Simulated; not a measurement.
Values are calculated unless marked as measured or tabulated.
All-electron atom: Fm+ in [Rn] 5f12 7s1 (the NIST ground configuration). Code: a radial shooting solver on a logarithmic mesh with Libxc functionals. Model: Dirac Kohn-Sham, PBE, spin-unpolarised, spherical densities, point nucleus; open shells are shared between the two j in proportion to 2j + 1; speed of light set to 411.108 atomic units (3 times the physical value, a model run).

Radial electron density D(r) = 4 pi r^2 rho(r):

r (bohr),D(r) (e/bohr)
0.001546,18.23
0.001828,23.86
0.002146,30.54
0.002518,38.68
0.002955,48.35
0.003468,59.54
0.004069,72.06
0.004814,86.15
0.005649,99.68
0.006629,112.3
0.007779,122.7
0.009129,129.8
0.0108,132.7
0.01267,131.3
0.01487,127.3
0.01745,123.7
0.02048,124.1
0.02423,132.3
0.02843,147.9
0.03336,167.5
0.03915,183.9
0.04595,190.0
0.05435,182.8
0.06378,170.0
0.07485,163.4
0.08784,170.3
0.1031,184.1
0.121,187.2
0.1431,168.0
0.1679,140.8
0.1971,128.8
0.2312,137.3
0.2714,144.0
0.321,123.9
0.3767,86.02
0.4421,57.00
0.5188,49.84
0.6088,52.66
0.7202,49.12
0.8451,37.82
0.9918,26.16
1.164,18.42
1.366,13.68
1.616,9.670
1.896,6.143
2.225,3.348
2.611,1.622
3.064,0.7983
3.596,0.4734
4.253,0.3184
4.991,0.2023
5.858,0.1044
6.874,0.04137
8.067,0.01195
9.542,0.002174
11.2,0.0002790

D(r) has 5 maxima, at r = 0.0110, 0.0456, 0.115, 0.265, 0.629 bohr, and minima at 0.0188, 0.0748, 0.197, 0.511 bohr, inside which lie 1.91, 11.33, 31.19, 62.11 electrons.

Run time: the calculation behind this took 0.35 s on one thread of Intel Xeon Platinum 8259CL. The host was shared with other jobs.
